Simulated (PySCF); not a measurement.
Choosing a molecule for a target property.

Each SMILES stands for a single optimised conformer of the isolated species, non-relativistic unless stated. Electronic properties by PySCF.

The conformers computed, where there is a choice (atom-mapped SMILES and torsion angles):
- `[CH3:1][O:2][CH2:3][c:4]1[cH:5][cH:6][n:7][cH:8][cH:9]1`: C1–O2–C3–C4 -179°, O2–C3–C4–C5 0°
- `[CH3:1][CH2:2][CH2:3][P@@:4]([CH3:5])(=[O:6])[CH2:7][OH:8]`: C1–C2–C3–P4 -172°, C2–C3–P4–C5 -76°, C3–P4–C7–O8 -75°, H–O8–C7–P4 -44°
- `[CH2:1]=[C:2]([O:3][C:4]([F:5])([F:6])[F:7])[CH:8]([F:9])[F:10]`: C1–C2–O3–C4 2°, C2–O3–C4–F5 179°, C1–C2–C8–F9 -73°
- `[CH3:1][CH2:2][CH2:3][CH2:4][P@:5]([CH3:6])(=[O:7])[OH:8]`: C1–C2–C3–C4 -178°, C2–C3–C4–P5 -178°, C3–C4–P5–C6 -179°, H–O8–P5–C4 124°
- `[F:1]/[CH:2]=[C:3](/[F:4])[CH2:5][O:6][C:7]([F:8])([F:9])[F:10]`: C2–C3–C5–O6 76°, C3–C5–O6–C7 65°, C5–O6–C7–F8 172°

Question: Wanted: HOMO energy between -8 eV and -7.3 eV (PBE0/pcSseg-1) and HOMO–LUMO gap above 8.6 eV (PBE0/pcSseg-1), at GFN2-xTB geometries. Which candidate meets both?
A. `CCC[P@@](C)(=O)CO`
B. `CCCC[P@](C)(=O)O`
C. `C=C(OC(F)(F)F)C(F)F`
D. `COCC1=CC=NC=C1`
E. `F/C=C(/F)COC(F)(F)F`

Answer: B. Computed values:
```csv
species,HOMO energy,HOMO–LUMO gap
C=C(OC(F)(F)F)C(F)F,-8.39 eV,7.49 eV
F/C=C(/F)COC(F)(F)F,-7.87 eV,7.32 eV
CCCC[P@](C)(=O)O,-7.73 eV,8.81 eV
CCC[P@@](C)(=O)CO,-7.36 eV,8.29 eV
COCC1=CC=NC=C1,-7.23 eV,6.62 eV
```

Time and hardware: 5 timed runs behind this (PBE0/pcSseg-1 NMR shielding; inputs of 13 to 21 atoms) took 22 s to 1.8 min of wall time each (median 40 s), on one thread of Intel Xeon 6975P-C (where recorded). Some hosts were shared with other jobs, which can slow a run.
